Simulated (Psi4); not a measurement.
Interaction energy of Cl6Si2 ··· C2H4 (SMILES Cl[Si](Cl)(Cl)[Si](Cl)(Cl)Cl and C=C). Monomers: optimised at B3LYP-D3(BJ) (def2-TZVP), held rigid. Orientation: lowest of the rigid-body minima from ten starts at GFN2-xTB. The monomers approach along the line of their centres of mass (distance R); nothing else relaxes.

Computed with SAPT0/jun-cc-pVDZ, frozen core in Psi4.

Components in kJ/mol:

```
R / Å  electrostatics  exchange  induction  dispersion  total
-----  --------------  --------  ---------  ----------  -----
4.04           -32.04     75.24      -4.84      -25.93  12.44
4.18           -22.59     52.57      -3.37      -21.16   5.45
4.42           -12.25     28.19      -1.80      -15.05  -0.91
4.61            -7.45     17.09      -1.08      -11.58  -3.01
4.80            -4.48     10.32      -0.65       -8.97  -3.78
5.08            -2.08      4.88      -0.31       -6.24  -3.74
5.44            -0.75      1.85      -0.13       -4.00  -3.03
5.89            -0.19      0.53      -0.05       -2.37  -2.08
6.62             0.00      0.06      -0.02       -1.10  -1.05
7.66             0.02      0.00       0.00       -0.42  -0.41
8.93             0.01      0.00       0.00       -0.16  -0.15
```
